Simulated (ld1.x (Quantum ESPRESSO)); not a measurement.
# Building the TM potential for Br (LDA (PZ), scalar-relativistic).

```
Element                 : Br (Z = 35)
Generator               : ld1.x (Quantum ESPRESSO) 7.5
Type                    : norm-conserving Troullier–Martins (Kleinman–Bylander form)
Functional              : LDA (PZ)
Relativity              : scalar-relativistic
Frozen core             : [Ar]
Valence charge          : 17
Reference configuration : 3d10 4s2 4p4 (charge +1)
Partial waves           : 4s (bound): rc 1.15 bohr; 3d (bound): rc 1.00 bohr; 4p (bound): rc 1.55 bohr
Local potential         : the p channel
Core correction         : Bessel-smoothed model core, default radius (core density twice the valence density)
```

All-electron outer shells of the reference configuration (LDA (PZ), scalar-relativistic, ld1.x):

```json
{"shell": "3p", "level (eV)": "-184.43", "outermost node (bohr)": "0.21", "outermost maximum (bohr)": "0.48"}
{"shell": "3d", "level (eV)": "-78.20", "outermost node (bohr)": "–", "outermost maximum (bohr)": "0.43"}
{"shell": "4s", "level (eV)": "-30.59", "outermost node (bohr)": "0.67", "outermost maximum (bohr)": "1.39"}
{"shell": "4p", "level (eV)": "-17.64", "outermost node (bohr)": "0.70", "outermost maximum (bohr)": "1.62"}
```

(1) Does this generation succeed?

## Answers

(1) No. ld1.x (Quantum ESPRESSO) 7.5 stopped with "run_pseudo: Errors in PS-KS equation": the pseudo-atom solver did not find the valence states with the expected number of nodes, which is the usual sign of a ghost state.

Run time: the calculation behind this lasted 0.31 s of wall time on one thread (processor not recorded).
